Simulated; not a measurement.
Program: an electronic-structure code.

The input (input.yaml):

```yaml
crystal:
  lattice:
    - [5.9, 0.0, 0.0]
    - [4.425, 7.664325, 0.0]
    - [0.0, 0.0, 19.0269]
  atoms:
    - { symbol: Ti, position: [-0.1666667, 0.2222222, 0.0525572] }
    - { symbol: Ti, position: [0.3333333, 0.2222222, 0.0525572] }
    - { symbol: Ti, position: [-0.1666667, 0.5555556, 0.0525572] }
    - { symbol: Ti, position: [0.3333333, 0.5555556, 0.0525572] }
    - { symbol: Ti, position: [-0.1666667, 0.8888889, 0.0525572] }
    - { symbol: Ti, position: [0.3333333, 0.8888889, 0.0525572] }
    - { symbol: Ti, position: [-0.00564682, 0.00117049, 0.16387715] }
    - { symbol: Ti, position: [0.50347129, -0.00511388, 0.16475925] }
    - { symbol: Ti, position: [0.01005805, 0.32723627, 0.16400036] }
    - { symbol: Ti, position: [0.49954525, 0.33531086, 0.16452335] }
    - { symbol: Ti, position: [0.00355558, 0.66716285, 0.16213531] }
    - { symbol: Ti, position: [0.49326907, 0.66822315, 0.16503077] }
    - { symbol: Ti, position: [-0.18573058, 0.23284991, 0.28695854] }
    - { symbol: Ti, position: [0.36616848, 0.21111086, 0.29037395] }
    - { symbol: Ti, position: [-0.16263524, 0.55885024, 0.28028536] }
    - { symbol: Ti, position: [0.32660813, 0.54392875, 0.2879738] }
    - { symbol: Ti, position: [-0.16241034, 0.87713796, 0.28887689] }
    - { symbol: Ti, position: [0.3167244, 0.90576805, 0.29048404] }
    - { symbol: Ti, position: [-0.0241341, 0.0091018, 0.40006466] }
    - { symbol: Ti, position: [0.5100224, -0.00617393, 0.40682518] }
    - { symbol: Ti, position: [0.00457235, 0.33231165, 0.39130724] }
    - { symbol: Ti, position: [0.50476751, 0.34063295, 0.4126917] }
    - { symbol: Ti, position: [-0.00368824, 0.65449731, 0.40291964] }
    - { symbol: Ti, position: [0.509588, 0.65774136, 0.39184427] }
    - { symbol: Al, position: [0.80008023, 0.52098153, 0.5037333] }
basis:
  ecutwfc: 420.0
kpoints:
  mp_grid: { grid: [3, 2, 1] }
hamiltonian:
  xc: pbe
  dispersion: d3bj
  pseudopotentials: { kind: paw, paw: { folder: soft_1 } }
scf:
  occupations: { method: gaussian, width: 0.1 }
  lower_state_search: "off"
  max_iter: 100
neb:
  images: 7
  f_tol: 0.03
  initial_path: idpp
  max_iterations: 8
  optimiser: lbfgs
  spring: { min: 2.0, max: 10.0 }
  constraints: [{ sites: [0, 1, 2, 3, 4, 5] }]
  final_atoms:
    - { symbol: Al, position: [1.30008022, 0.1876482, 0.5037333] }
    - { symbol: Ti, position: [0.47586589, 0.67576847, 0.40006466] }
    - { symbol: Ti, position: [0.01002239, 0.66049274, 0.40682518] }
    - { symbol: Ti, position: [0.49631175, 0.32116398, 0.40291964] }
    - { symbol: Ti, position: [0.00958799, 0.32440803, 0.39184427] }
    - { symbol: Ti, position: [0.50457234, -0.00102168, 0.39130724] }
    - { symbol: Ti, position: [0.0047675, 0.00729962, 0.4126917] }
    - { symbol: Ti, position: [0.31426941, 0.89951658, 0.28695854] }
    - { symbol: Ti, position: [-0.13383153, 0.87777753, 0.29037395] }
    - { symbol: Ti, position: [0.33758965, 0.54380463, 0.28887689] }
    - { symbol: Ti, position: [-0.18327561, 0.57243472, 0.29048404] }
    - { symbol: Ti, position: [0.33736475, 0.22551691, 0.28028536] }
    - { symbol: Ti, position: [-0.17339188, 0.21059542, 0.2879738] }
    - { symbol: Ti, position: [0.49435317, 0.66783716, 0.16387715] }
    - { symbol: Ti, position: [0.00347128, 0.66155279, 0.16475925] }
    - { symbol: Ti, position: [0.50355557, 0.33382952, 0.16213531] }
    - { symbol: Ti, position: [-0.00673094, 0.33488982, 0.16503077] }
    - { symbol: Ti, position: [0.51005804, -0.00609706, 0.16400036] }
    - { symbol: Ti, position: [-0.00045476, 0.00197753, 0.16452335] }
    - { symbol: Ti, position: [0.3333333, 0.8888889, 0.0525572] }
    - { symbol: Ti, position: [-0.1666667, 0.8888889, 0.0525572] }
    - { symbol: Ti, position: [0.3333333, 0.5555556, 0.0525572] }
    - { symbol: Ti, position: [-0.1666667, 0.5555556, 0.0525572] }
    - { symbol: Ti, position: [0.3333333, 0.2222222, 0.0525572] }
    - { symbol: Ti, position: [-0.1666667, 0.2222222, 0.0525572] }
  order_check: false
```

Command:

```bash
$ dft run input.yaml --threads 4 --pin off --max-ram 10240MiB --backend cpu --events-out ev --progress --plain --runs-dir out
```

Question: Does this input run?

Answer: The input was rejected before any iteration.

```
Error: 17 input errors — fix all and re-run
  1. invalid value for `neb.final_atoms`: atom 0 is Al but atom 0 of crystal.atoms is Ti — the final endpoint must list the same atoms in the same order
  2. invalid value for `neb.final_atoms`: atom 1 component x is constrained but differs between the endpoints (Δ = 2.848e0 Å) — what is held must be identical in both
  3. invalid value for `neb.final_atoms`: atom 1 component y is constrained but differs between the endpoints (Δ = 3.476e0 Å) — what is held must be identical in both
  4. invalid value for `neb.final_atoms`: atom 1 component z is constrained but differs between the endpoints (Δ = 6.612e0 Å) — what is held must be identical in both
  5. invalid value for `neb.final_atoms`: atom 2 component x is constrained but differs between the endpoints (Δ = 1.507e0 Å) — what is held must be identical in both
  6. invalid value for `neb.final_atoms`: atom 2 component y is constrained but differs between the endpoints (Δ = 8.043e-1 Å) — what is held must be identical in both
  7. invalid value for `neb.final_atoms`: atom 2 component z is constrained but differs between the endpoints (Δ = 6.741e0 Å) — what is held must be identical in both
[...]
 15. invalid value for `neb.final_atoms`: atom 5 component y is constrained but differs between the endpoints (Δ = -6.821e0 Å) — what is held must be identical in both
 16. invalid value for `neb.final_atoms`: atom 5 component z is constrained but differs between the endpoints (Δ = 6.445e0 Å) — what is held must be identical in both
 17. invalid value for `neb.final_atoms`: atom 24 is Ti but atom 24 of crystal.atoms is Al — the final endpoint must list the same atoms in the same order
```

Timing: the PBE-D3(BJ) path search behind this (25 atoms in its input) lasted 0.03 s of wall time on 4 threads of Arm Neoverse N1. The host was shared, and the program was a development build.
